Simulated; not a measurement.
Results of a calculation; reference values are marked as such.
Neutral rutherfordium, configuration [Rn] 5f14 6d2 7s2. Level of theory: non-relativistic Kohn-Sham, LDA (Slater exchange, Perdew-Wang correlation), spin-unpolarised, spherical densities, point nucleus; relativity is left out, which matters for an element this heavy (a radial shooting solver on a logarithmic mesh with Libxc functionals).

Normalised radial functions P(r) = r R(r), r in bohr:

r              6s       5f       6d
0.001843   0.0625   0.0000   0.0000
0.002579   0.0805   0.0000   0.0001
0.003581   0.0996   0.0000   0.0002
0.005011   0.1171   0.0000   0.0005
0.007011   0.1259   0.0001   0.0014
0.009733   0.1156   0.0002   0.0034
0.01362    0.0727   0.0008   0.0080
0.01906   -0.0109   0.0028   0.0183
0.02667   -0.1206   0.0089   0.0385
0.03702   -0.1977   0.0258   0.0719
0.05181   -0.1543   0.0701   0.1165
0.0725     0.0539   0.1684   0.1467
0.1006     0.2648   0.3376   0.1128
0.1408     0.1727   0.5504  -0.0213
0.1971    -0.2395   0.6407  -0.1779
0.2758    -0.3436   0.3712  -0.1582
0.3828     0.1963  -0.2743   0.0939
0.5357     0.5483  -0.9527   0.3032
0.7496    -0.0720  -1.1666   0.1361
1.041     -0.8704  -0.9057  -0.2835
1.456     -0.9614  -0.4931  -0.6213
2.038     -0.5166  -0.1920  -0.6823
2.851     -0.1477  -0.0513  -0.5290
3.958     -0.0219  -0.0090  -0.3166
5.539     -0.0013  -0.0008  -0.1379
7.751     0.0000  0.0000  -0.0395
10.76     0.0000  0.0000  -0.0067
15.06     0.0000  0.0000  -0.0005

6s: eigenvalue -48.949 eV, 5 radial nodes at r = 0.0184, 0.0675, 0.164, 0.347, 0.730 bohr, <r> = 1.40 bohr, 90 % of the charge inside 2.00 bohr. 5f: eigenvalue -29.791 eV, 1 radial node at r = 0.338 bohr, <r> = 0.883 bohr, 90 % of the charge inside 1.37 bohr. 6d: eigenvalue -4.530 eV, 3 radial nodes at r = 0.135, 0.345, 0.841 bohr, <r> = 2.47 bohr, 90 % of the charge inside 3.91 bohr.

The calculation behind this needed 0.15 s (wall time) on one thread of Arm Neoverse V2. The host was shared, so the time is rough.
